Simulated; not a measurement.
Results of a calculation; reference values are marked as such.
Species: V6+. Configuration: [Ne] 3s2 3p4.75 4f0.25 (fractional occupations, a model configuration). Code: a radial shooting solver on a logarithmic mesh with Libxc functionals. Model: scalar-relativistic Kohn-Sham, Wu-Cohen GGA, spin-polarised, spherical densities, finite nucleus; open shells are filled with parallel spins first; Fermi nuclear charge, rms radius 3.6002 fm.

Normalised radial functions P(r) = r R(r), r in bohr:

r          2p up    3s up  3p down
0.00323   0.0042   0.0814   0.0017
0.003672  0.0054   0.0913   0.0022
0.004207  0.0069   0.1031   0.0028
0.004781  0.0088   0.1154   0.0036
0.005434  0.0112   0.1289   0.0046
0.006176  0.0143   0.1436   0.0058
0.007075  0.0184   0.1607   0.0075
0.008042  0.0234   0.1781   0.0095
0.00914   0.0297   0.1967   0.0121
0.01047   0.0382   0.2177   0.0155
0.0119    0.0483   0.2383   0.0196
0.01353   0.0610   0.2596   0.0248
0.0155    0.0781   0.2823   0.0317
0.01761   0.0981   0.3033   0.0398
0.02002   0.1230   0.3230   0.0499
0.02275   0.1536   0.3405   0.0623
0.02607   0.1937   0.3554   0.0785
0.02963   0.2399   0.3643   0.0971
0.03367   0.2956   0.3667   0.1195
0.03858   0.3667   0.3598   0.1480
0.04384   0.4462   0.3425   0.1798
0.04983   0.5389   0.3125   0.2166
0.05709   0.6526   0.2646   0.2614
0.06489   0.7740   0.2030   0.3087
0.07375   0.9082   0.1247   0.3601
0.08382   1.0533   0.0301   0.4144
0.09603   1.2150  -0.0859   0.4726
0.1091    1.3688  -0.2055   0.5247
0.124     1.5167  -0.3287   0.5696
0.1421    1.6573  -0.4536   0.6037
0.1615    1.7634  -0.5539   0.6163
0.1836    1.8333  -0.6242   0.6030
0.2103    1.8571  -0.6516   0.5533
0.239     1.8246  -0.6205   0.4672
0.2717    1.7359  -0.5258   0.3400
0.3088    1.5935  -0.3654   0.1721
0.3538    1.3927  -0.1293  -0.0449
0.4021    1.1716   0.1392  -0.2745
0.457     0.9377   0.4287  -0.5124
0.5236    0.6963   0.7261  -0.7520
0.595     0.4938   0.9630  -0.9424
0.6763    0.3267   1.1282  -1.0778
0.7748    0.1932   1.2024  -1.1440
0.8806    0.1075   1.1712  -1.1263
1.001     0.0540   1.0535  -1.0361
1.138     0.0243   0.8750  -0.8896
1.303     0.0090   0.6558  -0.6980
1.481     0.0030   0.4557  -0.5120
1.684     0.0009   0.2876  -0.3454
1.929     0.0002   0.1573  -0.2055
2.192     0.0000   0.0790  -0.1129
2.491     0.0000   0.0347  -0.0549
2.854     0.0000   0.0123  -0.0220
3.244     0.0000   0.0039  -0.0079
3.687     0.0000   0.0010  -0.0024
4.191     0.0000   0.0002  -0.0006
4.801     0.0000   0.0000  -0.0001
5.457     0.0000   0.0000  0.0000
6.202     0.0000   0.0000  0.0000
7.106     0.0000   0.0000  0.0000
8.076     0.0000   0.0000  0.0000

2p up: eigenvalue -618.96 eV, 0 radial nodes, <r> = 0.274 bohr, 90 % of the charge inside 0.449 bohr. 3s up: eigenvalue -171.93 eV, 2 radial nodes at r = 0.0870, 0.377 bohr, <r> = 0.884 bohr, 90 % of the charge inside 1.30 bohr. 3p down: eigenvalue -141.97 eV, 1 radial node at r = 0.345 bohr, <r> = 0.912 bohr, 90 % of the charge inside 1.37 bohr.

The calculation behind this took 0.2 s on one thread (processor not recorded).
